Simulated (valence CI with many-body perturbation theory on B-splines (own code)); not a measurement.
E1 transitions of Mc33+

Computed by relativistic CI+MBPT: four valence electrons over a frozen Dirac-Fock core [Xe] 4f14 5d10, radial functions for each j: 7 s, 7 p, 7 d, 7 f, 4 g, 2 h, with the one-electron correlation potential Σ1 (screened to all orders), the two-electron term Σ2, the three-electron term Σ3, Breit, model QED; selected single and double excitations, second order for the rest, scaled by the run's own slope (own B-spline code, finite nucleus).

The last digits are not significant, and no measured levels were compared; by estimate large intervals hold to a few tenths of a per cent, small ones and those within an open d or f shell to about a per cent. The start configuration was taken from a lighter ion of the sequence.

Lines 1 to 50 of 561 in falling wavelength, among levels below 55.380 eV, chosen from the strongest by gf and those to the six lowest levels. Wavelengths and rates use the calculated energies. Electric multipoles are in the length gauge, E1 and E2 with the static RPA response of the core. Weak lines are less certain than strong ones. Lines between different terms over intervals too small for the method are left out, as are lines whose strength nearly cancels. The highest levels of a list are the least certain. Branching is blank where the lifetime is uncertain.

Levels are named by their leading jj configuration (3d3/2^4 stands for four electrons in 3d with j = 3/2), which in mixed levels can hold well under half, so a name can repeat and another be missing. Letters in brackets count levels of one name in rising energy.

| λ vac (nm) | Upper | Lower | A (s⁻¹) | log gf | Branch % |
| --- | --- | --- | --- | --- | --- |
| 525.1 | (5f7/2^4) J=4 [a] | (5f5/2 5f7/2^2 6s) J=5 [e] | 6.15e+02 | -4.64 | 0.7 |
| 297.8 | (5f5/2^2 5f7/2 6s) J=7 [b] | (5f5/2^2 5f7/2^2) J=8 [c] | 1.38e+03 | -4.56 | 0.5 |
| 232.8 | (5f5/2^3 6s) J=4 | (5f5/2^3 5f7/2) J=4 [a] | 2.42e+02 | -5.75 | 1.1 |
| 224.8 | (5f7/2^4) J=6 | (5f5/2 5f7/2^2 6s) J=7 [c] | 3.63e+03 | -4.45 | 4.0 |
| 191.3 | (5f5/2 5f7/2^2 6s) J=8 [b] | (5f5/2 5f7/2^3) J=8 [b] | 5.19e+03 | -4.32 | 0.6 |
| 186.2 | (5f5/2 5f7/2^2 6s) J=4 [e] | (5f5/2 5f7/2^3) J=5 [d] | 7.69e+03 | -4.44 | 0.4 |
| 185.6 | (5f5/2 5f7/2^3) J=7 [c] | (5f5/2^2 5f7/2 6s) J=7 [b] | 4.15e+03 | -4.49 |  |
| 177.3 | (5f5/2^3 6s) J=5 | (5f5/2^3 5f7/2) J=4 [a] | 1.66e+02 | -6.07 | 2.7 |
| 174.4 | (5f5/2 5f7/2^3) J=6 [d] | (5f5/2 5f7/2^2 6s) J=7 [a] | 5.71e+03 | -4.47 | 4.6 |
| 172.7 | (5f5/2^2 5f7/2 6s) J=3 [d] | (5f5/2^2 5f7/2^2) J=4 [d] | 9.18e+03 | -4.54 | 0.8 |
| 169.8 | (5f7/2^3 6s) J=2 | (5f5/2 5f7/2^3) J=1 [c] | 1.47e+04 | -4.50 | 0.9 |
| 168.1 | (5f5/2 5f7/2^2 6s) J=5 [d] | (5f5/2 5f7/2^3) J=6 [b] | 8.09e+03 | -4.42 | 0.8 |
| 168.0 | (5f5/2 5f7/2^3) J=7 [c] | (5f5/2^2 5f7/2 6s) J=8 | 1.37e+04 | -4.06 |  |
| 167.8 | (5f5/2 5f7/2^3) J=6 [c] | (5f5/2^2 5f7/2 6s) J=7 [a] | 4.90e+03 | -4.57 | 21.8 |
| 166.5 | (5f5/2 5f7/2 6s^2) J=5 | (5f5/2 5f7/2^2 6s) J=6 [c] | 9.06e+03 | -4.38 | 1.6 |
| 162.5 | (5f5/2 5f7/2^2 6s) J=2 [a] | (5f5/2 5f7/2^3) J=2 [a] | 1.33e+04 | -4.58 | 3.1 |
| 161.8 | (5f7/2^3 6s) J=6 | (5f5/2 5f7/2^3) J=6 [d] | 9.79e+03 | -4.30 | 0.9 |
| 158.8 | (5f5/2^2 5f7/2 6s) J=5 [a] | (5f5/2^3 5f7/2) J=6 [b] | 1.19e+04 | -4.31 | 24.8 |
| 157.1 | (5f5/2^2 5f7/2 6s) J=4 [d] | (5f5/2^2 5f7/2^2) J=5 [d] | 1.50e+04 | -4.30 | 1.4 |
| 156.3 | (5f5/2 5f7/2^2 6s) J=3 [e] | (5f5/2 5f7/2^3) J=3 [d] | 1.14e+04 | -4.53 | 0.5 |
| 151.4 | (5f5/2 5f7/2^2 6s) J=2 [e] | (5f5/2 5f7/2^3) J=3 [e] | 1.34e+04 | -4.64 | 0.7 |
| 151.3 | (5f7/2^3 6s) J=2 | (5f7/2^4) J=2 | 5.02e+04 | -4.06 | 3.1 |
| 151.2 | (5f5/2 5f7/2^2 6s) J=7 [c] | (5f5/2^2 5f7/2^2) J=6 [f] | 2.11e+04 | -3.96 | 3.3 |
| 146.1 | (5f7/2^4) J=6 | (5f5/2 5f7/2^2 6s) J=6 [b] | 7.22e+03 | -4.52 | 8.0 |
| 144.7 | (5f5/2 5f7/2^2 6s) J=3 [b] | (5f5/2 5f7/2^3) J=3 [a] | 1.51e+04 | -4.48 | 1.4 |
| 143.9 | (5f5/2^3 6s) J=5 | (5f5/2^3 5f7/2) J=5 [a] | 6.61e+02 | -5.65 | 10.9 |
| 143.1 | (5f5/2^2 5f7/2 6s) J=7 [b] | (5f5/2^2 5f7/2^2) J=8 [b] | 7.89e+03 | -4.44 | 2.8 |
| 142.9 | (5f7/2^3 6s) J=1 | (5f7/2^4) J=2 | 2.49e+04 | -4.64 | 1.9 |
| 140.7 | (5f5/2^3 6s) J=1 | (5f5/2^3 5f7/2) J=1 [a] | 9.99e+02 | -6.05 | 0.2 |
| 140.4 | (5f5/2 5f7/2^2 6s) J=7 [a] | (5f5/2^2 5f7/2^2) J=7 [c] | 6.73e+03 | -4.53 | 5.4 |
| 140.3 | (5f5/2 5f7/2^2 6s) J=1 [a] | (5f5/2 5f7/2^3) J=2 [a] | 2.84e+04 | -4.60 | 7.2 |
| 139.6 | (5f5/2 5f7/2^2 6s) J=4 [b] | (5f5/2^2 5f7/2^2) J=4 [g] | 8.80e+03 | -4.64 | 0.6 |
| 139.5 | (5f7/2^3 6s) J=4 | (5f5/2 5f7/2^3) J=4 [e] | 1.84e+04 | -4.32 | 1.1 |
| 139.4 | (5f5/2 5f7/2^2 6s) J=2 [d] | (5f5/2 5f7/2^3) J=3 [b] | 2.49e+04 | -4.44 | 1.0 |
| 138.4 | (5f5/2 5f7/2^2 6s) J=5 [d] | (5f5/2^2 5f7/2^2) J=6 [f] | 1.84e+04 | -4.24 | 1.7 |
| 137.0 | (5f5/2 5f7/2^2 6s) J=4 [d] | (5f5/2 5f7/2^3) J=5 [b] | 1.34e+04 | -4.47 | 0.9 |
| 136.9 | (5f5/2 5f7/2^2 6s) J=6 [d] | (5f5/2 5f7/2^3) J=7 [b] | 9.96e+03 | -4.44 | 1.2 |
| 136.0 | (5f5/2^2 5f7/2 6s) J=3 [a] | (5f5/2^3 5f7/2) J=2 [c] | 1.22e+04 | -4.62 | 3.5 |
| 133.6 | (5f5/2 5f7/2^2 6s) J=6 [d] | (5f5/2^2 5f7/2^2) J=6 [f] | 9.28e+03 | -4.49 | 1.1 |
| 133.3 | (5f5/2 5f7/2^2 6s) J=4 [c] | (5f5/2 5f7/2^3) J=4 [a] | 1.41e+04 | -4.47 | 1.3 |
| 132.6 | (5f5/2 5f7/2 6s^2) J=6 | (5f5/2 5f7/2^2 6s) J=6 [d] | 1.24e+04 | -4.37 | 1.5 |
| 131.7 | (5f7/2^3 6s) J=5 [b] | (5f5/2 5f7/2^3) J=6 [d] | 7.14e+04 | -3.69 | 3.2 |
| 130.5 | (5f5/2^3 6s) J=2 [a] | (5f5/2^3 5f7/2) J=1 [a] | 2.67e+03 | -5.47 | 0.6 |
| 129.0 | (5f5/2^2 5f7/2^2) J=4 [e] | (5f5/2^3 6s) J=5 | 1.01e+04 | -4.64 | 46.7 |
| 128.9 | (5f7/2^3 6s) J=5 [b] | (5f5/2 5f7/2^3) J=5 [e] | 2.78e+04 | -4.12 | 1.3 |
| 125.9 | (5f5/2 5f7/2^2 6s) J=6 [a] | (5f5/2^2 5f7/2^2) J=7 [c] | 3.28e+04 | -3.99 | 14.5 |
| 125.9 | (5f5/2 5f7/2 6s^2) J=2 [a] | (5f5/2 5f7/2^2 6s) J=2 [b] | 2.85e+04 | -4.47 | 2.7 |
| 125.1 | (5f5/2 5f7/2^2 6s) J=4 [a] | (5f5/2^2 5f7/2^2) J=5 [e] | 1.18e+04 | -4.60 | 2.9 |
| 124.9 | (5f5/2 5f7/2^2 6s) J=9 | (5f5/2 5f7/2^3) J=9 | 5.16e+03 | -4.64 | 0.9 |
| 124.5 | (5f5/2 5f7/2^2 6s) J=7 [c] | (5f5/2 5f7/2^3) J=6 [a] | 1.32e+04 | -4.34 | 2.1 |

Q: How does gf follow from A for the line at 168.1 nm?

A: gf = 1.4992 × (2J+1)_upper × A / σ², with σ = 59502 cm⁻¹ and 2J+1 = 11: gf = 3.77e-05.

Timing: the calculation behind this took 3 min of wall time on one thread of Intel Xeon at 2.3 GHz. The host was shared, so the time is rough.
